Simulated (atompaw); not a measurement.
## Varying the PAW (atompaw) potential for phosphorus

Base potential:

- Element: P
- Generator: atompaw 4.2.0.5
- Type: PAW
- Functional: LDA (PW92)
- Relativity: scalar-relativistic
- Frozen core: [Ne]
- Valence charge: 5
- Reference configuration: 3s2 3p3
- Partial waves: 3s (bound): rc 2.00 bohr; 3s channel at 0.1 Ry: rc 2.00 bohr; 3p (bound): rc 2.00 bohr; 3p channel at 0.7 Ry: rc 2.00 bohr; 3d channel at 0.1 Ry: rc 2.00 bohr
- Local potential: troulliermartins scheme with l = 3 at 0 Ry, radius 1.70 bohr
- Core correction: smooth core density matched at 2.00 bohr
- Augmentation charge: besselshape compensation charge, radius 1.80 bohr; PAW radius 2.00 bohr; waves and projectors: custom polynom gramschmidtortho

Cutoffs, loose and tight: the cutoffs (Ry, on a coarse ladder) from which the occupation-weighted sum of valence levels, in a spherical-Bessel basis at the reference potential, stays within 10 and 1 mRy of its value at 400 Ry. They see the waves, projectors and local potential, not the compensation charge or the core. A dash means not determined.

```tsv
change	outcome	cutoff, loose	cutoff, tight	bound ghosts
base	generated, no UPF (negative core plus compensation charge)	10 Ry	15 Ry	none
reference 3s2 3p2; added wave 3d channel at 0.55 Ry: rc 1.55 bohr	failed: atompaw: The overlap operator has at least one negative eigenvalue!	–	–	–
wave 3d channel at 0.1 Ry: rc 2.00 bohr becomes 3d channel at 0.1 Ry: rc 1.86 bohr	generated, no UPF (negative core plus compensation charge)	10 Ry	15 Ry	none
augmentation besselshape compensation charge, radius 1.80 bohr; PAW radius 2.00 bohr; waves and projectors: custom rrkj gramschmidtortho	generated, no UPF (negative core plus compensation charge)	12 Ry	18 Ry	none
local potential troulliermartins scheme with l = 3 at 0 Ry, radius 1.68 bohr	generated, no UPF (negative core plus compensation charge)	10 Ry	15 Ry	none
wave 3s channel at 0.1 Ry: rc 2.00 bohr becomes 3s channel at -0.92 Ry: rc 2.00 bohr	generated, no UPF (negative core plus compensation charge)	10 Ry	15 Ry	none
all radii scaled by about 1.07 (s 2.14, p 2.14, d 2.14 bohr); local potential troulliermartins scheme with l = 3 at 0 Ry, radius 1.82 bohr; augmentation besselshape compensation charge, radius 1.94 bohr; PAW radius 2.14 bohr; waves and projectors: custom polynom gramschmidtortho; core correction smooth core density matched at 2.14 bohr	generated	10 Ry	12 Ry	none
functional PBE; added wave 3d channel at 2.95 Ry: rc 1.70 bohr	generated, no UPF (negative core plus compensation charge)	10 Ry	15 Ry	none
wave 3s (bound): rc 2.00 bohr becomes 3s (bound): rc 1.26 bohr	generated	15 Ry	40 Ry	none
core correction smooth core density matched at 1.84 bohr	generated, no UPF (negative core plus compensation charge)	10 Ry	15 Ry	none
local potential ultrasoft scheme with l = 3 at 0 Ry, radius 1.70 bohr	generated, no UPF (negative core plus compensation charge)	10 Ry	15 Ry	none
```

Run times: 11 timed runs behind this (1 unconverged or failed) lasted 0.51 to 1.9 s of wall time each (median 1.8 s), on one thread (processor not recorded).
